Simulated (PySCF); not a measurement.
B(H)(F)2(HOMe) (CH5BF2O), SMILES OC.FBF (of its parts, which are bonded in the computed structure), neutral, multiplicity 1. Atoms are numbered in the order given.

```xyz
10

B      0.6478    -0.5022     0.4616
H      1.8044    -0.8313     0.2720
F      0.4343     0.4676     1.3969
F     -0.3060    -1.4649     0.4395
C     -0.9772     0.9226    -1.1013
O      0.3209     0.3313    -1.0002
H     -1.1120     1.7015    -0.3378
H     -1.6900     0.1101    -0.9234
H     -1.1155     1.3282    -2.1123
H      1.0148     0.9924    -1.1242
```

The structure is a stationary point at PBE0-D3(BJ)/def2-SVP. The structure was generated by enumeration; whether it is a known compound was not checked.

Level of theory: HF/def2-TZVP run with PySCF.

Atomic charges (e):

| atom | meta-Löwdin | IAO |
|---|---|---|
| B1 | 0.63 | 0.69 |
| H2 | -0.08 | -0.09 |
| F3 | -0.43 | -0.45 |
| F4 | -0.42 | -0.44 |
| C5 | -0.05 | -0.13 |
| O6 | -0.40 | -0.42 |
| H7 | 0.12 | 0.14 |
| H8 | 0.14 | 0.17 |
| H9 | 0.11 | 0.14 |
| H10 | 0.38 | 0.40 |

Computed Mayer and Wiberg (Löwdin basis) orders of the bonds:
```json
[
 {"bond": "B1–H2", "Mayer": "1.00", "Wiberg": "0.93"},
 {"bond": "B1–F3", "Mayer": "0.97", "Wiberg": "1.90"},
 {"bond": "B1–F4", "Mayer": "0.99", "Wiberg": "1.92"},
 {"bond": "B1–O6", "Mayer": "0.48", "Wiberg": "0.88"},
 {"bond": "C5–O6", "Mayer": "0.84", "Wiberg": "1.37"},
 {"bond": "C5–H7", "Mayer": "0.98", "Wiberg": "0.94"},
 {"bond": "C5–H8", "Mayer": "0.98", "Wiberg": "0.93"},
 {"bond": "C5–H9", "Mayer": "0.98", "Wiberg": "0.94"},
 {"bond": "O6–H10", "Mayer": "0.86", "Wiberg": "0.94"}
]
```
